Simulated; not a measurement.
C8H9, charge +1, singlet, geometry from GFN2-xTB (a state made from the parent by changing its charge); WB97M-V/STO-3G.

Input for the program:
Input:
```yaml
crystal:
  periodic: [false, false, false]
  atoms:
    - {symbol: C, position_ang: [-2.84464279, 0.04649701, 0.04060644]}
    - {symbol: C, position_ang: [-1.48483725, 0.02225562, 0.02242319]}
    - {symbol: C, position_ang: [-0.76721335, -1.12416684, -0.46941049]}
    - {symbol: C, position_ang: [0.59476820, -1.13705917, -0.48473511]}
    - {symbol: C, position_ang: [1.33864793, -0.02942992, -0.01831570]}
    - {symbol: C, position_ang: [2.80491693, -0.04042694, -0.03932069]}
    - {symbol: C, position_ang: [0.64740215, 1.10710817, 0.46627047]}
    - {symbol: C, position_ang: [-0.71265377, 1.14338300, 0.49109166]}
    - {symbol: H, position_ang: [-3.42911114, -0.79014362, -0.31122033]}
    - {symbol: H, position_ang: [-3.38924429, 0.90372228, 0.40659655]}
    - {symbol: H, position_ang: [-1.33265729, -1.97290228, -0.82446482]}
    - {symbol: H, position_ang: [1.12585374, -2.00167110, -0.85463579]}
    - {symbol: H, position_ang: [3.21163936, -1.01549099, -0.29212431]}
    - {symbol: H, position_ang: [3.20888197, 0.29839456, 0.91641367]}
    - {symbol: H, position_ang: [3.16210023, 0.68717761, -0.77495889]}
    - {symbol: H, position_ang: [1.22144110, 1.95096191, 0.82007961]}
    - {symbol: H, position_ang: [-1.23723184, 2.01098602, 0.86265594]}
basis:
  gaussian:
    orbitals: STO-3G
hamiltonian:
  xc: {name: wB97M-V}
total_charge: 1
```

Task: What does the program print? Leave out banner, timings and long lists.

Result: 
```
Functional definition: wB97M-V
689 factors; integrals over basis functions are off by at most 4.1e-5 eV
255 factors; integrals over basis functions are off by at most 1.9e-6 eV
mean field evaluation 1: about -8331.8270 eV, gradient 1.5e1 eV
mean field evaluation 2: about -8332.3367 eV, gradient 1.2e1 eV
mean field evaluation 4: about -8332.7848 eV, gradient 8.8e-1 eV
mean field evaluation 8: about -8332.6073 eV, gradient 3.5e-2 eV
mean field -8332.60727571 eV, -306.2176693381 hartree, gradient 5.7e-5 eV, S^2 0.000000; 0 other end points of the search recorded, 0 dependent functions left out
reference -8332.60731011 eV, -306.2176706026 hartree; 28, 28 occupied and 21, 21 virtual orbitals, 689 factors
Total energy: -8332.60731011 eV, -306.2176706026 hartree
```
